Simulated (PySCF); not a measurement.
Isomers of C7H10NOP.

All values: PBE0/pcSseg-1 (PySCF) at GFN2-xTB geometries, gas phase, one conformer each.

(1) Rank by the lowest Hirshfeld charge on any atom, lowest value first.
A. `[CH3:1][CH2:2][P@H:3](=[O:4])[c:5]1[cH:6][cH:7][cH:8][n:9][cH:10]1` with C1–C2–P3–O4 -179°, C2–P3–C5–C6 102°
B. `[CH2:1]=[CH:2][c:3]1[o:4][c:5]([N:6]([CH3:7])[CH3:8])[cH:9][p:10]1` with C1–C2–C3–O4 -1°
C. `[CH3:1][CH2:2][n:3]1[cH:4][p:5][c:6]([C:7]([CH3:8])=[O:9])[cH:10]1` with C1–C2–N3–C4 88°, P5–C6–C7–C8 3°
D. `[CH:1]#[C:2][P@:3](=[NH:4])([C:5]([CH3:6])=[O:7])[CH:8]1[CH2:9][CH2:10]1` with C2–P3–C5–C6 -161°, C2–P3–C8–C9 -156°
E. `[CH3:1][CH2:2][P@H:3](=[O:4])[c:5]1[cH:6][cH:7][n:8][cH:9][cH:10]1` with C1–C2–P3–O4 57°, C2–P3–C5–C6 115°
F. `[CH2:1]=[CH:2][c:3]1[p:4][cH:5][o:6][c:7]1[N:8]([CH3:9])[CH3:10]` with C1–C2–C3–P4 -19°

(2) Rank by HOMO energy, highest first.
A. `[CH2:1]=[CH:2][c:3]1[p:4][cH:5][o:6][c:7]1[N:8]([CH3:9])[CH3:10]` with C1–C2–C3–P4 -19°
B. `[CH3:1][CH2:2][P@H:3](=[O:4])[c:5]1[cH:6][cH:7][n:8][cH:9][cH:10]1` with C1–C2–P3–O4 57°, C2–P3–C5–C6 115°
C. `[CH3:1][C:2]1=[CH:3][CH2:4][P@:5](=[O:6])([CH2:7][C:8]#[N:9])[CH2:10]1` with C4–P5–C7–C8 -55°, C2–C3–C4–P5 16°, C3–C4–P5–O6 -148°, C4–P5–C10–C2 22°, C1–C2–C10–P5 162°
D. `[CH2:1]=[CH:2][c:3]1[o:4][c:5]([N:6]([CH3:7])[CH3:8])[cH:9][p:10]1` with C1–C2–C3–O4 -1°
E. `[CH2:1]=[CH:2][P@@:3]([CH3:4])(=[O:5])[n:6]1[cH:7][cH:8][cH:9][cH:10]1` with C1–C2–P3–C4 -129°, C2–P3–N6–C7 -121°
F. `[CH3:1][CH2:2][n:3]1[cH:4][p:5][c:6]([C:7]([CH3:8])=[O:9])[cH:10]1` with C1–C2–N3–C4 88°, P5–C6–C7–C8 3°

(3) Rank by dipole moment, lowest first.
A. `[CH3:1][C:2]1=[CH:3][CH2:4][P@:5](=[O:6])([CH2:7][C:8]#[N:9])[CH2:10]1` with C4–P5–C7–C8 -55°, C2–C3–C4–P5 16°, C3–C4–P5–O6 -148°, C4–P5–C10–C2 22°, C1–C2–C10–P5 162°
B. `[CH3:1][C@@H:2]1[CH2:3][P@:4]1(=[NH:5])[c:6]1[cH:7][cH:8][cH:9][o:10]1` with C3–P4–C6–C7 159°
C. `[CH2:1]=[CH:2][c:3]1[p:4][cH:5][o:6][c:7]1[N:8]([CH3:9])[CH3:10]` with C1–C2–C3–P4 -19°
D. `[CH3:1][CH2:2][n:3]1[cH:4][p:5][c:6]([C:7]([CH3:8])=[O:9])[cH:10]1` with C1–C2–N3–C4 88°, P5–C6–C7–C8 3°
E. `[CH2:1]=[CH:2][P@@:3]([CH3:4])(=[O:5])[n:6]1[cH:7][cH:8][cH:9][cH:10]1` with C1–C2–P3–C4 -129°, C2–P3–N6–C7 -121°

Results:

(1) A (-0.403 e), E (-0.392 e), D (-0.379 e), C (-0.257 e), B (-0.188 e), F (-0.113 e).

(2) D (-5.35 eV), A (-5.72 eV), E (-6.41 eV), F (-6.72 eV), C (-7.31 eV), B (-7.63 eV).

(3) A (1.19 D), B (2.54 D), C (2.85 D), E (3.49 D), D (4.71 D).

All values together:

```
                   SMILES  μ (D)  HOMO (eV)  LUMO (eV)  lowest IAO charge (e)  highest IAO charge (e)  lowest Hirshfeld charge (e)  highest Hirshfeld charge (e)
      CC[P@H](=O)c1ccncc1   3.41      -7.63      -1.51             -0.921 (O)              +1.414 (P)                   -0.392 (O)                    +0.415 (P)
          C=Cc1pcoc1N(C)C   2.85      -5.72      -0.82             -0.328 (C)              +0.293 (P)                   -0.113 (C)                    +0.115 (C)
      CC[P@H](=O)c1cccnc1   2.68      -7.54      -1.31             -0.925 (O)              +1.421 (P)                   -0.403 (O)                    +0.410 (P)
   C=C[P@@](C)(=O)n1cccc1   3.49      -6.41      -0.84             -0.910 (O)              +1.641 (P)                   -0.378 (O)                    +0.481 (P)
   CC1=CC[P@](=O)(CC#N)C1   1.19      -7.31       0.04             -0.902 (O)              +1.530 (P)                   -0.401 (O)                    +0.451 (P)
 C#C[P@](=N)(C(C)=O)C1CC1   2.45      -6.49      -1.41             -0.981 (N)              +1.318 (P)                   -0.379 (N)                    +0.396 (P)
        CCn1cpc(C(C)=O)c1   4.71      -6.72      -1.16             -0.479 (C)              +0.384 (C)                   -0.257 (O)                    +0.145 (C)
        C=Cc1oc(N(C)C)cp1   3.46      -5.35      -1.28             -0.518 (C)              +0.305 (P)                   -0.188 (C)                    +0.120 (C)
C[C@@H]1C[P@]1(=N)c1ccco1   2.54      -6.01      -0.52             -0.961 (N)              +1.303 (P)                   -0.398 (N)                    +0.360 (P)
```

Conformers: `[CH3:1][CH2:2][P@H:3](=[O:4])[c:5]1[cH:6][cH:7][n:8][cH:9][cH:10]1` with C1–C2–P3–O4 57°, C2–P3–C5–C6 115°; `[CH2:1]=[CH:2][c:3]1[p:4][cH:5][o:6][c:7]1[N:8]([CH3:9])[CH3:10]` with C1–C2–C3–P4 -19°; `[CH3:1][CH2:2][P@H:3](=[O:4])[c:5]1[cH:6][cH:7][cH:8][n:9][cH:10]1` with C1–C2–P3–O4 -179°, C2–P3–C5–C6 102°; `[CH2:1]=[CH:2][P@@:3]([CH3:4])(=[O:5])[n:6]1[cH:7][cH:8][cH:9][cH:10]1` with C1–C2–P3–C4 -129°, C2–P3–N6–C7 -121°; `[CH3:1][C:2]1=[CH:3][CH2:4][P@:5](=[O:6])([CH2:7][C:8]#[N:9])[CH2:10]1` with C4–P5–C7–C8 -55°, C2–C3–C4–P5 16°, C3–C4–P5–O6 -148°, C4–P5–C10–C2 22°, C1–C2–C10–P5 162°; `[CH:1]#[C:2][P@:3](=[NH:4])([C:5]([CH3:6])=[O:7])[CH:8]1[CH2:9][CH2:10]1` with C2–P3–C5–C6 -161°, C2–P3–C8–C9 -156°; `[CH3:1][CH2:2][n:3]1[cH:4][p:5][c:6]([C:7]([CH3:8])=[O:9])[cH:10]1` with C1–C2–N3–C4 88°, P5–C6–C7–C8 3°; `[CH2:1]=[CH:2][c:3]1[o:4][c:5]([N:6]([CH3:7])[CH3:8])[cH:9][p:10]1` with C1–C2–C3–O4 -1°; `[CH3:1][C@@H:2]1[CH2:3][P@:4]1(=[NH:5])[c:6]1[cH:7][cH:8][cH:9][o:10]1` with C3–P4–C6–C7 159°.

Time and hardware: 9 timed runs behind this (PBE0/pcSseg-1 NMR shielding; inputs of 20 atoms) took 40 s to 2.3 min of wall time each (median 58 s), on one thread of Arm Neoverse N1 or Arm Neoverse V2 (where recorded). Some hosts were shared with other jobs, which can slow a run.
